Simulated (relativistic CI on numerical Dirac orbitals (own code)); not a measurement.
## Line list: Forbidden lines, Lv101+

Calculated at this level of theory: Dirac-Coulomb-Breit CI, KLI orbitals optimised for each configuration, a model potential for QED, unscaled Slater integrals (own radial code, finite nucleus).

Configuration list (outside the closed core [Ne]): 3s2.3p3, 3s2.3p2.3d, 3s.3p4, 3s2.3p.3d2, 3p5, 3s.3p3.3d, 3p3.3d2, 3s.3p2.3d2, 3p4.3d, 3s2.3p.3d.4s, 3s2.3p2.4s, 3s2.3p.3d.4p, 3s2.3p2.4p, 3s.3p2.3d.4s, 3s2.3p2.4d, 3s2.3p2.4f. Levels of other configurations are missing.

```
λ vac (nm)                  Lower                   Upper  Type   A (s⁻¹)  E lower (10³ cm⁻¹)  E upper (10³ cm⁻¹)
   0.24176  3s2.3p2.3d 2D_3/2 [2]  3s.3p2.3d2 2P_1/2 [61]    E2  3.59e+11              3323.1             44686.6
   0.24194    3s2.3p3 2P°_3/2 [1]  3s.3p3.3d 2P°_1/2 [45]    E2  3.11e+11                 0.0             41332.8
   0.24229  3s2.3p2.3d 2D_3/2 [2]  3s.3p2.3d2 2P_3/2 [60]    E2  3.24e+11              3323.1             44595.5
   0.24243  3s2.3p2.3d 2D_5/2 [3]  3s.3p2.3d2 2D_3/2 [70]    E2  4.72e+11              8667.5             49917.0
   0.24267  3s2.3p2.3d 2D_3/2 [2]  3s.3p2.3d2 2G_7/2 [59]    E2  3.29e+11              3323.1             44531.1
   0.24293  3s2.3p2.3d 2D_5/2 [3]  3s.3p2.3d2 2F_7/2 [69]    E2  5.70e+11              8667.5             49831.2
   0.24310  3s2.3p2.3d 2D_3/2 [2]  3s.3p2.3d2 2F_5/2 [58]    E2  2.77e+11              3323.1             44458.8
   0.24429    3s2.3p3 2P°_3/2 [1]  3s.3p3.3d 4D°_7/2 [40]    E2  1.66e+11                 0.0             40935.2
   0.27940  3s2.3p2.3d 2D_5/2 [3]  3s.3p2.3d2 2F_5/2 [58]    E2  1.04e+11              8667.5             44458.8
   0.27997  3s2.3p2.3d 2D_5/2 [3]  3s.3p2.3d2 2G_9/2 [57]    E2  1.03e+11              8667.5             44385.8
   0.28011  3s2.3p2.3d 2D_3/2 [2]  3s.3p2.3d2 4F_5/2 [36]    E2  1.76e+11              3323.1             39023.0
   0.28079    3s2.3p3 2P°_3/2 [1]  3s.3p3.3d 2F°_7/2 [20]    E2  8.72e+10                 0.0             35613.5
   0.33482    3s2.3p3 4S°_3/2 [4]    3s2.3p3 2P°_3/2 [74]    M1  3.66e+11             29412.8             59279.9
   0.33570  3s2.3p2.3d 2D_5/2 [3]  3s2.3p2.3d 2D_3/2 [33]    M1  1.18e+11              8667.5             38455.7
   0.33852    3s2.3p3 2P°_3/2 [1]     3s2.3p3 2D°_5/2 [5]    E2  7.38e+10                 0.0             29540.7
   0.33999    3s2.3p3 2P°_3/2 [1]     3s2.3p3 4S°_3/2 [4]    M1  3.57e+11                 0.0             29412.8
   0.34034  3s2.3p2.3d 2D_5/2 [3]  3s2.3p2.3d 2F_5/2 [30]    M1  1.27e+11              8667.5             38049.8
   0.34094  3s2.3p2.3d 2D_5/2 [3]  3s2.3p2.3d 2P_3/2 [29]    M1  1.21e+11              8667.5             37998.4
   0.34115  3s2.3p2.3d 2D_3/2 [2]  3s2.3p2.3d 4F_5/2 [10]    M1  1.14e+11              3323.1             32635.7
   0.34332  3s2.3p2.3d 2D_5/2 [3]  3s2.3p2.3d 4D_7/2 [27]    M1  2.08e+11              8667.5             37794.6
```

Terms are leading LS components. Brackets give the number of a level in order of energy, since labels repeat. The list gives strong lines, with weight on those to low levels, among the lowest 200 of 822 levels, so that lines to higher ones, which can be the strongest, are missing. Levels whose partners in the same complex of configurations lie outside the list can be far off, and so can their lines. Rates are taken at the computed energies, electric ones in the length gauge.

At this charge energies of transitions that change n are usually good to better than 1 %, and those within a shell (Δn = 0) to a few per cent.

LS names give the leading component of a level, which can be under half, so a name can repeat, a term be missing and a line seem to break the LS rules.

Time and hardware: the run behind this took 1.1 s on one thread (processor not recorded).
